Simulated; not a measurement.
Program: an electronic-structure code. Geometries: PBE0-D4/def2-TZVP. ΔE: electronic, gas phase. CBS: MP2 limit from def2 TZ/QZ plus the TZ coupled-cluster correction, frozen cores. This one scheme is used for every species. Functionals use def2-TZVPP. For Ga outer-core shells are correlated without core-valence functions, which leaves a few kJ/mol of doubt a bond. Scalar relativity is left out up to krypton. Each species was taken in one conformer, which may not be the lowest.

`[CH3][Ga]([SiH3])[Cl]` + NH₃ → `[CH3][Ga]([NH2])[Cl]` + SiH₄  (cleavage of the Ga–Si bond)

```
             level  ΔE (kcal/mol)  difference from CCSD(T)/CBS
          BHLYP-D4           -7.0                          0.4
      CAM-B3LYP-D4           -8.0                         -0.6
            r2SCAN           -5.9                          1.5
           r2SCAN0           -6.2                          1.2
RPA@PBE/def2-TZVPP           -7.8                         -0.4
     HF/def2-TZVPP          -10.1                         -2.7
    MP2/def2-TZVPP           -9.1                         -1.7
CCSD(T)/def2-TZVPP           -7.7                         -0.3
    MP2/def2-QZVPP           -9.1                         -1.7
     MP2/CBS(def2)           -8.9                         -1.5
       CCSD(T)/CBS           -7.4                            0
```

Largest T1 diagnostic among the species: 0.012.

From BLYP to BHLYP (50 % exact exchange), in def2-TZVPP and without D4, ΔE moves by −2.4 kcal/mol. Leaving LDA and LC-ωPBE aside and taking each functional with its dispersion term where it has one, the values, not all of them listed here, spread over 5.1 kcal/mol, from CAM-B3LYP-D4 to PBE-D4. LDA lies −1.8 kcal/mol from PBE without D4. At CCSD(T), def2-SVP lies −2.6 kcal/mol from the extrapolated value and def2-TZVPP −0.2 kcal/mol.

CCSD(T)/CBS has its own doubt, a few kJ/mol and more with outer-core shells, so smaller differences from it don't rank the levels.

Wall times of runs on species here (4 to 10 atoms): PBE0-D4/def2-TZVPP single point (4 runs), 0.45 to 2.9 s each; LC-wPBE/def2-TZVPP single point (3 runs), 0.75 to 2.3 s each; PBE0-D4/def2-TZVP relaxation (4 runs), 2 to 15 s each; PBE0-D4/def2-TZVP vibrational analysis (4 runs), 7.5 s to 1.7 min each. They ran on 2 to 4 threads of various AMD EPYC, Arm Neoverse and Intel Xeon processors (where recorded). Some hosts were shared, and the program was a development build.
